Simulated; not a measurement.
Reactions of CH5FOSSi, SMILES `O[SiH](S)CF`.

Gas-phase electronic energies from the program, PBE0-D4/def2-TZVP geometries. CBS: MP2 limit from def2 TZ/QZ plus the TZ coupled-cluster correction, frozen cores. This one scheme is used for every species, atoms too. For atomizations the MP2-based limit and the directly extrapolated one differ by several kJ/mol either way, and by 10 to 25 for some Ge, Se and Sn compounds, so smaller differences from it don't rank the levels. DFT in def2-TZVPP. No spin–orbit coupling; open shells (•) take unrestricted orbitals. Spin–orbit coupling would lower the free atoms: a little for C, F, O, S, Si. def2 core potentials past Kr. For I outer-core shells are correlated without core-valence functions, so the limit isn't a true one: a few kJ/mol of doubt a bond, and 10 to 20 or more in all where bonds break to atoms. Each species was taken in one conformer, which may not be the lowest.

```tsv
reaction	HF/CBS(def2) (kJ/mol)	ωB97M-V (kJ/mol)	ωB97X-V (kJ/mol)
`O[SiH](S)CF` + HCl → `FC[SiH](S)Cl` + H₂O	11	5	6
`O[SiH](S)CF` + `C[SiH](O)F` → `C[SiH](F)OCF` + `O[SiH2]S`	14	34	29
`O[SiH](S)CF` → `O[SiH]` + `FCS`	267	276	288
`O[SiH](S)CF` + NH₃ → `N[SiH](O)S` + `CF`	-98	-78	-78
`O[SiH](S)CF` + `ClCI` → `O[SiH](S)CCl` + `FCI`	-25	-24	-24
`O[SiH](S)CF` + H–F → `FC[SiH](F)S` + H₂O	-47	-40	-40
`O[SiH](S)CF` + `C=O` → `O=C[SiH](O)CF` + H₂S	80	79	79
`O[SiH](S)CF` → C• + F• + 5 H• + O• + S• + Si•	2551	3587	3587
`O[SiH](S)CF` + H₂O → `O[SiH](O)CF` + H₂S	-64	-43	-43
`O[SiH](S)CF` → `OC(F)S[SiH3]`	177	170	164
```

(1) Give the CCSD(T)/CBS values in the same order. (An estimate is asked.)

Largest T1 diagnostic: 0.016, for `O[SiH]`.

## Answers

(1) The program gave: 2, 36, 282, -80, -23, -38, 81, 3579, -40, 174 kJ/mol.

Wall times of runs on species here (2 to 12 atoms): PBE0-D4/def2-TZVPP single point (22 runs), 0.15 to 4.7 s each; wB97X-V/def2-TZVPP single point (22 runs), 0.4 to 13 s each; PBE0-D4/def2-TZVP relaxation (22 runs), 0.6 to 62 s each; CCSD(T)/def2-TZVPP single point (22 runs), 0.25 s to 4.9 min each. They ran on 2 to 4 threads of various AMD EPYC and Arm Neoverse processors (where recorded). Some hosts were shared with other jobs. The program was a development build.
